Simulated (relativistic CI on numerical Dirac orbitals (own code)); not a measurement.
**One change at a time: Md18+**

Base calculation: Dirac-Coulomb-Breit CI, separate exchange-only KLI orbitals for each configuration, QED by a radiative potential, unscaled Slater integrals.

Configurations in the expansion (outside the closed core [Xe] 4f14 5d10): 5f3 6s2, 5f2 6s2 6p, 5f5, 5f4 6s, 5f3 6s 6p, 5f2 6s 6p2, 5f2 6s2 5g, 5f 6s2 6p 6d, 5f2 6s2 6d, 5f 6s2 6p 7s, 5f2 6s2 7s, 5f 6s2 6p2, 6s2 6p3, 5f 6s 6p3, 6s2 5g 6p2, 6s2 6p2 6d, 6s2 6p2 7s. Double excitations out of closed p, d and f shells are left out; levels of such configurations are missing from the list, as are those of other unlisted configurations, and high levels can miss mixing partners.

Variants: (1) configuration mixing switched off. Shifts of the energy above 5f3 6s2 4I°_9/2, in cm⁻¹, for the lowest level and the first level of each name with at least 55 % of one term (blank where a level changes its place among those of its configuration and J or its character, or is not in the variant):

```csv
Level,Base,Δ(1)
5f3 6s2 4I°_9/2,0.0,0.0
5f3 6s2 4I°_11/2,20987.3,-426.0
5f3 6s2 4I°_13/2,35644.0,-316.5
5f3 6s2 4F°_5/2,39937.7,+1345.0
5f3 6s2 4G°_7/2,49743.3,+181.6
5f3 6s2 2K°_13/2,55933.8,+739.8
5f3 6s2 2P°_1/2,58435.1,+731.3
5f3 6s2 4G°_9/2,65305.6,+197.2
5f3 6s2 2I°_13/2,83205.8,+2695.4
5f3 6s2 4D°_7/2,83388.5,+1786.9
5f3 6s2 2L°_17/2,89566.7,-646.9
```

At this charge transitions that keep the count of f electrons are usually good to a few per cent. Terms inside the open d or f shell come out 10 to 20 % too wide with unscaled integrals. Levels that differ in their count of f electrons can be misplaced by several ten thousand cm⁻¹, since the correlation energy of f electrons is missing or only estimated; rates across such gaps can be off by orders of magnitude.

Ionisation energy from one configuration of each of the two ions, the ground ones as tabulated or assumed: base 368.467 eV. The NIST ASD value (theoretical) is 386 ± 20 eV.

LS names give the leading component of a level, which can be under half, so a name can repeat, a term be missing and a line seem to break the LS rules.

Cost: two timed runs behind this needed 1.6 s of wall time each, on one thread of Intel Xeon 6975P-C (Granite Rapids). The hosts were shared with other jobs.
